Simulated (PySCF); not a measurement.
Job file and geometry (Å, from GFN2-xTB) of an NMR shielding run on `[GeH3][O]CC(N)=O`, C2H7GeNO2, GIAO PBE0/pcSseg-1 NMR shielding, non-relativistic, gas phase in PySCF; density fitting, a coarse starting grid and PySCF grid level 2 are the driver's defaults:

```
$ OMP_NUM_THREADS=1 python probes_run.py task.json out

{"job": {"kind": "nmr", "xc": "PBE0", "basis": "pcSseg-1"}, "charge": 0, "multiplicity": 1}
N     -1.988903    -0.154885    -0.940128
C     -1.758431    -0.080888     0.380574
O     -2.626479    -0.065034     1.223814
C     -0.276632    -0.028091     0.756424
O      0.545163     0.028440    -0.387434
Ge     2.296639     0.156864    -0.366537
H     -1.212075    -0.153335    -1.579192
H     -2.933626    -0.190069    -1.282091
H     -0.060979    -0.919205     1.358687
H     -0.131142     0.846120     1.401375
H      2.702190     1.424227     0.330981
H      2.555610     0.171700    -1.832335
H      2.884279    -1.035358     0.334391
```

Question: Write the output of this run.

Answer: 
```
coarse grid: 50560 points
cycle   1  E = -2361.5870284336  dE =  2.679e-01  |g| = 1.320e+00  |ddm| = 3.303e+00
cycle   2  E = -2361.0029428937  dE =  5.841e-01  |g| = 2.157e+00  |ddm| = 2.556e+00
cycle   3  E = -2361.7909561757  dE = -7.880e-01  |g| = 3.985e-01  |ddm| = 2.006e+00
cycle   4  E = -2361.8160585691  dE = -2.510e-02  |g| = 1.265e-01  |ddm| = 3.165e-01
cycle   5  E = -2361.8181856934  dE = -2.127e-03  |g| = 5.172e-02  |ddm| = 1.097e-01
cycle   6  E = -2361.8186435064  dE = -4.578e-04  |g| = 8.228e-03  |ddm| = 4.211e-02
cycle   7  E = -2361.8186530711  dE = -9.565e-06  |g| = 2.499e-03  |ddm| = 6.878e-03
final grid: 106472 points
cycle   8  E = -2361.8186840618  dE =  1.511e-06  |g| = 3.735e-03  |ddm| = 4.504e-03
cycle   9  E = -2361.8186794276  dE =  4.634e-06  |g| = 6.120e-03  |ddm| = 6.487e-03
cycle  10  E = -2361.8186868119  dE = -7.384e-06  |g| = 7.870e-04  |ddm| = 4.274e-03
cycle  11  E = -2361.8186869247  dE = -1.128e-07  |g| = 6.040e-05  |ddm| = 5.205e-04
cycle  12  E = -2361.8186869254  dE = -6.712e-10  |g| = 1.676e-05  |ddm| = 6.055e-05
converged SCF energy = -2361.8186869254

GIAO shielding tensors (ppm)
atom      isotropic    diamagn.    paramagn.     s11        s22        s33       span
  0 N      155.951     323.993    -168.043     50.801    183.621    233.431    182.630
  1 C       16.018     246.156    -230.137    -73.712     27.655     94.113    167.825
  2 O      -53.687     396.926    -450.612   -322.042   -185.908    346.890    668.932
  3 C      115.990     245.741    -129.751     91.177     97.387    159.407     68.230
  4 O      340.125     405.445     -65.320    315.402    318.752    386.221     70.819
  5 Ge    1399.891    2756.046   -1356.155   1270.777   1297.286   1631.610    360.833
  6 H       25.214      34.155      -8.941     17.945     28.092     29.605     11.661
  7 H       27.096      29.601      -2.505     22.562     23.537     35.188     12.626
  8 H       27.662      30.134      -2.472     23.060     27.011     32.916      9.856
  9 H       27.726      30.305      -2.580     22.967     27.112     33.099     10.132
 10 H       26.786      28.586      -1.800     20.300     22.392     37.666     17.367
 11 H       26.940      29.061      -2.121     19.693     23.099     38.027     18.334
 12 H       26.778      28.562      -1.785     20.304     22.363     37.666     17.361
```

Relativistic effects, spin–orbit coupling among them, are left out; they matter for Ge and for the light atoms bonded to it.

Size and cost of the density-fitted run: 161 basis functions, 37 s wall time on 1 thread of an Arm Neoverse N1, shared host; peak memory 0.69 GiB.
